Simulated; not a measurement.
**Ligand exchange: CH3Br + SiH(CH3)2I → CH3I + SiH(CH3)2Br**

Gas-phase species: CH3Br (bromomethane) `CBr`, singlet; SiH(CH3)2I, singlet; CH3I (methyl iodide) `CI`, singlet; SiH(CH3)2Br, singlet. The partners trade Br for I: C–Br and Si–I bonds give way to C–I and Si–Br.

Shapes, held fixed at every level: PBE0-D4/def2-TZVP. Programs: an electronic-structure code. The zero-point and thermal change to 298 K, harmonic and unscaled (PBE0-D4/def2-TZVP), is -1.0 kJ/mol.

```csv
level,kind,ΔH(298 K) (kJ/mol),less CCSD(T)/def2-TZVPP
HF/def2-TZVPP,Hartree–Fock,-21.7,+0.3
SPW92/def2-TZVPP,LDA,-18.9,+3.1
PBE-D4/def2-TZVPP,GGA,-18.6,+3.4
r2SCAN-D4/def2-TZVPP,meta-GGA,-21.3,+0.7
B3LYP-D4/def2-TZVPP,global hybrid,-21.1,+0.9
B2PLYP/def2-TZVPP,double hybrid,-22.1,-0.1
CCSD/def2-SVP,coupled cluster or CI,-20.2,+1.8
CCSD(T)/def2-TZVPP,coupled cluster or CI,-22.0,0.0
```

The highest level, CCSD(T)/def2-TZVPP, gives ΔH(298 K) = -22.0 kJ/mol; the levels span -22.1 to -18.6. The column of differences is taken from that level and isn't an error. No measured value is set beside it here. For atoms past krypton def2 sets carry core potentials with scalar relativity. Relativity is left out for Br. Outer-core shells of Br, I are correlated, in sets that cover them unevenly.

Run times: 32 timed runs behind this (inputs of 5 to 11 atoms) took 0.5 s to 3.8 min of wall time each (median 3.2 s), on 2 to 4 threads of various Arm Neoverse and Intel Xeon processors (where recorded). Some hosts were shared, and the program was a development build.
